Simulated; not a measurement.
Computed with an electronic-structure code on PBE0-D4/def2-TZVP structures; ΔE is electronic, products minus reactants. CCSD(T)/CBS is the MP2 limit (def2-TZVPP, def2-QZVPP) plus CCSD(T) − MP2 in def2-TZVPP, frozen cores. DFT in def2-TZVPP. Elements past krypton have def2 core potentials. For I, In outer-core shells are correlated without core-valence functions, which leaves a few kJ/mol of doubt a bond. Each species was taken in one conformer, which may not be the lowest. Close contacts that the SMILES don't draw, and that count in the energies: O···B 1.73 Å in `BC(=O)CO`.

Consider the redistribution: `[InH2][I]` + `BC(=O)CO` → `O[CH2][InH][I]` + `BC=O`.

`[InH2][I]`:

Z-matrix (Å, degrees):
```
In
I 1 2.673
H 1 1.708 2 113.9
H 1 1.708 2 113.9 3 -180.0
```

`BC(=O)CO`:

```xyz
10

B    -0.791    0.922   -0.037
C    -0.753   -0.596    0.476
O    -1.435   -1.382    1.069
C     0.660   -0.843   -0.087
O     0.744    0.485   -0.706
H    -1.500    1.215   -0.957
H    -0.572    1.777    0.782
H     1.431   -0.977    0.673
H     0.744   -1.602   -0.865
H     1.471    1.001   -0.347
```

`O[CH2][InH][I]`:

```xyz
8

O    -0.820   -1.208    0.821
C    -1.011    0.003    0.144
In    0.795    0.640   -0.890
I     2.749   -0.461    0.635
H     0.030   -1.191    1.277
H    -1.315    0.818    0.814
H    -1.810   -0.143   -0.585
H     1.382    1.542   -2.218
```

`BC=O`:

Z-matrix (Å, degrees):
```
B
C 1 1.538
H 1 1.192 2 118.5
H 1 1.192 2 118.5 3 171.4
O 2 1.221 1 96.8 3 -85.7
H 2 1.104 1 141.2 3 94.3
```

```csv
species,PBE-D4 energy (Eh)
`[InH2][I]`,-489.06115
`BC(=O)CO`,-254.27959
`O[CH2][InH][I]`,-603.51634
`BC=O`,-139.80889
```

Q: Work out ΔE.

A: ΔE = (-603.51634) + (-139.80889) − (-489.06115) − (-254.27959) = 0.01551 Eh = +40.7 kJ/mol. CCSD(T)/CBS gives +40.9 kJ/mol.

Q: What do rigid-rotor, harmonic-oscillator terms from PBE0-D4/def2-TZVP frequencies (298.15 K, 1 bar) make of the CCSD(T)/CBS value? (Best estimate.)

A: the program gave: ΔZPE = +0.9 kJ/mol, ΔH = +45.9 kJ/mol, ΔS = 40 J/(mol·K), ΔG = +34.0 kJ/mol.

Largest T1 diagnostic among the species: 0.021, so the coupled-cluster value is less sure than usual.

From BLYP to BHLYP (50 % exact exchange), in def2-TZVPP and without D4, ΔE moves by +26.5 kJ/mol. In def2-TZVPP, CCSD(T) changes the Hartree–Fock value by −12.7 kJ/mol (the triples alone add −3.3 kJ/mol) and MP2 changes it by −18.2 kJ/mol.

Wall-clock times of runs on species here (4 to 10 atoms): PBE-D4/def2-TZVPP single point (4 runs), 1.1 to 3.6 s each; PBE0-D4/def2-TZVPP single point (4 runs), 1.1 to 3.9 s each; MP2/def2-QZVPP single point (4 runs), 5.5 to 35 s each; PBE0-D4/def2-TZVP relaxation (4 runs), 11 to 58 s each; PBE0-D4/def2-TZVP vibrational analysis (4 runs), 18 s to 3.2 min each; CCSD(T)/def2-TZVPP single point (4 runs), 8 s to 5.5 min each. They ran on 2 threads of Arm Neoverse V1 or Intel Xeon Platinum 8488C (where recorded). Some hosts were shared with other jobs. The program was a development build.
